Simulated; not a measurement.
CH4NS, SMILES `C[N+]S` (lower singlet) (charge 1, multiplicity 1). This singlet lies 1.15 eV below the relaxed triplet at the level frozen-core CCSD(T)/cc-pVTZ.

Z-matrix (Å, degrees):
```
C
H 1 1.0911
H 1 1.1001 2 112.30
H 1 1.1001 2 112.29 3 116.30
N 1 1.4185 2 115.31 4 121.86
S 5 1.5270 1 127.88 2 -0.04
H 6 1.3826 5 104.85 1 0.09
```
Charge +1, spin multiplicity 1.

The restricted HF start is unstable towards unrestricted orbitals.

Give the natural occupations of the active orbitals, the CASSCF energy and the corrected energy for frozen-core SC-NEVPT2@CASSCF(2e,2o)/cc-pVTZ // B3LYP-D3(BJ)/def2-TZVP.


```json
{
  "natural_occupations": "1.89, 0.11",
  "CASSCF energy": "-491.9094 Ha",
  "corrected_energy": "-492.4189 Ha"
}
```
